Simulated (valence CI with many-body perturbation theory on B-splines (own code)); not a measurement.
## Energy levels of Bk XLVIII

Method: valence CI with perturbative core correlation (CI+MBPT): four valence electrons over a frozen Dirac-Fock core [Kr] 4d10, a basis of 7 s, 7 p, 7 d, 7 f, 4 g, 2 h functions for each j, with the one-electron correlation potential Σ1 (screened to all orders), the two-electron term Σ2, the three-electron term Σ3, Breit, model QED; selected single and double excitations, second order for the rest, scaled by the run's own slope (own B-spline code, finite nucleus).

No measured spectrum was set against this ion. As an estimate, large intervals hold to a few tenths of a per cent, small ones and those within an open d or f shell to about a per cent. The list stops below the first excitations out of the core.

Levels 91 to 107 of 107, with energies above the lowest level, (4f5/2^4) J=4. "Leading %" is the weight of the configuration and term that name the level; weights of strongly mixed levels are sums over their largest components and can fall short. In the jj column 3d3/2^4 stands for four electrons in 3d with j = 3/2. Lifetimes count E1, E2, E3, M1 and M2 decay at the calculated energies, and are blank where another channel may lead or the interval is too uncertain; long ones can be off by a factor of two.

```tsv
No.	Configuration	Term	J	E (cm⁻¹)	Leading %	Lifetime	Second component	Leading jj
91	4f4	1F	3	626050	54		26 % 4f4 3D	4f5/2 4f7/2^3 (93 %)
92	4f4	3F	2	630910	51		31 % 4f4 3P	4f5/2 4f7/2^3 (64 %)
93	4f4	3P	0	648650	67		33 % 4f4 1S	4f5/2 4f7/2^3 (63 %)
94	4f4	1H	5	671660	36	5.59 μs	29 % 4f4 3G	4f7/2^4 (72 %)
95	4f4	1D	2	673160	31	5.04 μs	22 % 4f4 3D	4f7/2^4 (92 %)
96	4f4	1G	4	677130	64		20 % 4f4 3F	4f5/2 4f7/2^3 (52 %)
97	4f4	3F	3	689950	70		16 % 4f4 3D	4f5/2 4f7/2^3 (99 %)
98	4f4	1I	6	694970	68		20 % 4f4 3H	4f5/2 4f7/2^3 (91 %)
99	4f4	3H	5	718620	59		34 % 4f4 1H	4f5/2 4f7/2^3 (85 %)
100	4f4	3P	1	719360	86		11 % 4f4 3D	4f5/2 4f7/2^3 (97 %)
101	4f4	1D	2	737990	53		28 % 4f4 3P	4f7/2^4 (43 %)
102	4f4	3H	6	744530	55	4.05 μs	17 % 4f4 1I	4f7/2^4 (84 %)
103	4f4	3F	4	749880	44	4.00 μs	25 % 4f4 1G	4f7/2^4 (87 %)
104	4f4	1S	0	755320	66		30 % 4f4 3P	4f5/2^2 4f7/2^2 (50 %)
105	4f4	1G	4	773640	41	4.76 μs	25 % 4f4 3G	4f7/2^4 (64 %)
106	4f4	1D	2	842760	60	4.40 μs	18 % 4f4 3D	4f7/2^4 (54 %)
107	4f4	1S	0	950600	64	2.91 μs	34 % 4f4 3P	4f7/2^4 (67 %)
```

The run behind this took 2.9 min on one thread of Intel Xeon at 2.3 GHz. The host was shared with other jobs, which can slow a run.
